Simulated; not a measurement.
Values are calculated unless marked as measured or tabulated.
Valence configurations of Fm+ (all share [Rn]). Code: a radial shooting solver on a logarithmic mesh with Libxc functionals. Model: scalar-relativistic Kohn-Sham, BLYP, spin-unpolarised, spherical densities, point nucleus. Energies are relative to 5f12 7s1; eigenvalues in eV.

valence,E (eV),e(5f),e(6d),e(7p),e(7s)
5f12.5 7s0.5,-0.501,-8.952,-,-,-8.960
5f13,-0.085,-6.582,-,-,-
5f12 7s1,0.000,-11.597,-,-,-9.650
5f12 7s0.5 7p0.5,2.270,-12.500,-,-5.610,-10.225
5f12 6d1,3.473,-10.786,-5.792,-,-
5f11 7s2,4.193,-17.455,-,-,-11.022
5f12 7p1,4.614,-13.375,-,-6.000,-
5f11 7s1.5 7p0.5,6.801,-18.343,-,-6.271,-11.566
5f11 6d1 7s1,7.042,-16.192,-7.551,-,-10.515
5f11 7s1 7p1,9.486,-19.206,-,-6.635,-12.084

NIST lists [Rn] 5f12 7s1 as the ground configuration; this level of theory puts 5f12.5 7s0.5 lower, by 0.501 eV. The energies are those of spherical spin-averaged densities, not of single terms.

Run times: 10 timed runs behind this took 0.19 to 0.21 s of wall time each (median 0.2 s), on one thread (processor not recorded).
